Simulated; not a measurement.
All-electron atom: Nd II in [Kr] 4d10 4f4 5s2 5p5.75 6s1 6p0.25 (fractional occupations, a model configuration).

Method: Dirac Kohn-Sham, BLYP, spin-unpolarised, spherical densities, finite nucleus; open shells are shared between the two j in proportion to 2j + 1; Fermi nuclear charge, rms radius 4.9123 fm; computed with a radial shooting solver on a logarithmic mesh with Libxc functionals.

Energy parts (eV):
| part | energy |
|---|---|
| total | -262037.47 |
| kinetic | 282571.18 |
| electron-nucleus | -639779.97 |
| Hartree | 101257.81 |
| exchange-correlation | -6086.50 |

Orbitals (lengths in bohr, moments of r in powers of bohr; <r^-3> diverges for s and p1/2; r(90%) holds 90 % of the orbital's charge):
orbital       occ.  eigenvalue (eV)  r(90%)  <r^-3>
1s1/2            2        -43370.24  0.0426       -
2s1/2            2        -7017.961   0.156       -
2p1/2            2        -6640.637   0.139       -
2p3/2            4        -6120.362   0.147    7953
3s1/2            2        -1527.855   0.391       -
3p1/2            2        -1366.594   0.384       -
3p3/2            4        -1262.753   0.402    1633
3d3/2            4        -981.6450   0.374   270.3
3d5/2            6        -959.1937   0.380   244.0
4s1/2            2        -309.3665   0.873       -
4p1/2            2        -248.5158   0.908       -
4p3/2            4        -225.9738   0.949   355.4
4d3/2            4        -125.9461    1.06   49.00
4d5/2            6        -121.9658    1.07   43.73
5s1/2            2         -47.5194    2.12       -
5p1/2      1.91667         -31.2129    2.43       -
5p3/2      3.83333         -28.1315    2.56   47.99
4f5/2      1.71429          -9.0637    1.91   5.028
6s1/2            1          -8.7162    5.67       -
4f7/2      2.28571          -8.6544    1.95   4.855
6p1/2    0.0833333          -5.7987    6.99       -
6p3/2     0.166667          -5.4786    7.28   5.076

The highest occupied level is 6p3/2 at -5.479 eV. Summed over all electrons, <r^2> = 65.71 bohr^2, which gives a Langevin (diamagnetic) susceptibility term of -52 x 10^-6 cm^3/mol. The electron density at the nucleus is 4.538e+05 e/bohr^3. The density falls to 0.001 e/bohr^3 at r = 4.78 bohr.

Run time: the run behind this took 0.16 s of wall time on one thread (processor not recorded).
